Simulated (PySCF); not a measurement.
**Computed structure and properties of Tl(CCH)3**

System: Tl(CCH)3 (singlet); start: template (C2v). Method: PySCF 2.14.0, RKS r2SCAN, Tl def2-SVP with ECP60, C def2-SVP, H def2-SVP; non-relativistic Hamiltonian with scalar-relativistic core potentials where named; density fitting; no spin-orbit coupling.

Input of the relaxation:

```python
mol = gto.M(atom='''
Tl    -0.25573     0.00000     0.00000
C     -0.25573     0.00000     2.18550
C     -0.25573     0.00000     3.40550
H     -0.25573     0.00000     4.47550
C     -0.25573    -0.00000    -2.18550
C     -0.25573    -0.00000    -3.40550
H     -0.25573    -0.00000    -4.47550
C      1.92977     0.00000     0.00000
C      3.14977     0.00000     0.00000
H      4.21977     0.00000     0.00000''',
    basis={'Tl': 'def2-SVP', 'C': 'def2-SVP', 'H': 'def2-SVP'},
    ecp={'Tl': 'def2-SVP'},
    charge=0, spin=0)
mf = dft.RKS(mol, xc='R2SCAN')
mf.grids.atom_grid = (50, 194)
mf = mf.density_fit()  # fitting sets: Tl def2-universal-JKFIT, C def2-universal-JKFIT, H def2-universal-JKFIT
mf.conv_tol = 1e-08; mf.max_cycle = 55
mf.kernel(dm0)  # dm0: converged density of the start geometry
# quasi-Newton relaxation in Cartesian coordinates to a largest gradient under 0.00045 Eh/bohr, steps kept in the point group
```

Run from Python with OMP_NUM_THREADS=2; the lines above give its settings. Where DIIS fails, smearing, a level shift and second-order steps follow.
It took 2.4 min on 2 threads of Arm Neoverse V1, with other jobs on the host, from the converged density of the start.

Course of the relaxation:

```json
{"step": "0", "energy above end (eV)": "1.1798", "largest force component within the symmetry (eV/Å)": "1.510"}
{"step": "1", "energy above end (eV)": "0.7405", "largest force component within the symmetry (eV/Å)": "1.057"}
{"step": "2", "energy above end (eV)": "0.3966", "largest force component within the symmetry (eV/Å)": "1.107"}
{"step": "3", "energy above end (eV)": "0.2674", "largest force component within the symmetry (eV/Å)": "1.002"}
{"step": "4", "energy above end (eV)": "0.1992", "largest force component within the symmetry (eV/Å)": "0.304"}
{"step": "5", "energy above end (eV)": "0.1587", "largest force component within the symmetry (eV/Å)": "0.287"}
{"step": "6", "energy above end (eV)": "0.1197", "largest force component within the symmetry (eV/Å)": "0.637"}
{"step": "7", "energy above end (eV)": "0.0947", "largest force component within the symmetry (eV/Å)": "0.538"}
{"step": "14", "energy above end (eV)": "0.0042", "largest force component within the symmetry (eV/Å)": "0.288"}
{"step": "15", "energy above end (eV)": "0.0013", "largest force component within the symmetry (eV/Å)": "0.137"}
{"step": "16", "energy above end (eV)": "0.0007", "largest force component within the symmetry (eV/Å)": "0.064"}
{"step": "17", "energy above end (eV)": "0.0003", "largest force component within the symmetry (eV/Å)": "0.029"}
{"step": "18", "energy above end (eV)": "0.0000", "largest force component within the symmetry (eV/Å)": "0.029"}
{"step": "19", "energy above end (eV)": "0.0000", "largest force component within the symmetry (eV/Å)": "0.022"}
```
(The steps between are left out.)

Relaxed geometry (D3h):

```xyz
10

Tl    0.7465    0.0000    0.0000
C    -0.3139    0.0000    1.8401
C    -0.9199    0.0000    2.9012
H    -1.4498    0.0000    3.8382
C    -0.3139    0.0000   -1.8401
C    -0.9199    0.0000   -2.9012
H    -1.4498    0.0000   -3.8382
C     2.8698    0.0000    0.0000
C     4.0918    0.0000    0.0000
H     5.1682    0.0000    0.0000
```

```csv
contact,Å
Tl1–C2 (CCH),2.124
Tl1–C5 (CCH),2.124
Tl1–C8 (CCH),2.123
```

On the finer grid (75, 302):

| Property | Result |
| --- | --- |
| HOMO | -7.12 eV |
| LUMO | -2.70 eV |
| Dipole about the centre of mass | 0.02 D |
| Set of Mulliken populations of Tl1 outside the core potential | s 3.12, p 7.39, d 10.07 |
| D3(BJ) dispersion energy (not in the energies) | -0.066 eV |

```tsv
atom	Mulliken (e)	Löwdin (e)	spin (e)
Tl1	0.42	0.48	0.00
C2	0.08	-0.17	0.00
C3	-0.27	-0.04	0.00
H4	0.05	0.05	0.00
C5	0.08	-0.17	0.00
C6	-0.27	-0.04	0.00
H7	0.05	0.05	0.00
C8	0.08	-0.17	0.00
C9	-0.27	-0.04	0.00
H10	0.05	0.05	0.00
```

No frequency check is given for this geometry.

Taking off one CCH (charge -1, singlet; the rest: singlet) in vacuum, both parts rigid, costs 9.60 eV; the small basis without counterpoise inflates it. Most of it is the attraction of opposite charges; other ways to part are cheaper, and one spin state was tried for the rest.

Rigid scan of CCH along the line from its metal:

```json
{"distance to C2 (Å)": "1.82", "energy (eV)": "0.986"}
{"distance to C2 (Å)": "1.92", "energy (eV)": "0.373"}
{"distance to C2 (Å)": "2.02", "energy (eV)": "0.079"}
{"distance to C2 (Å)": "2.12", "energy (eV)": "0.000"}
{"distance to C2 (Å)": "2.22", "energy (eV)": "0.064"}
{"distance to C2 (Å)": "2.32", "energy (eV)": "0.224"}
{"distance to C2 (Å)": "2.52", "energy (eV)": "0.700"}
{"distance to C2 (Å)": "2.82", "energy (eV)": "1.537"}
{"distance to C2 (Å)": "3.22", "energy (eV)": "2.549"}
{"distance to C2 (Å)": "3.72", "energy (eV)": "3.471"}
```

One start shape was tried, so this needn't be the lowest isomer.
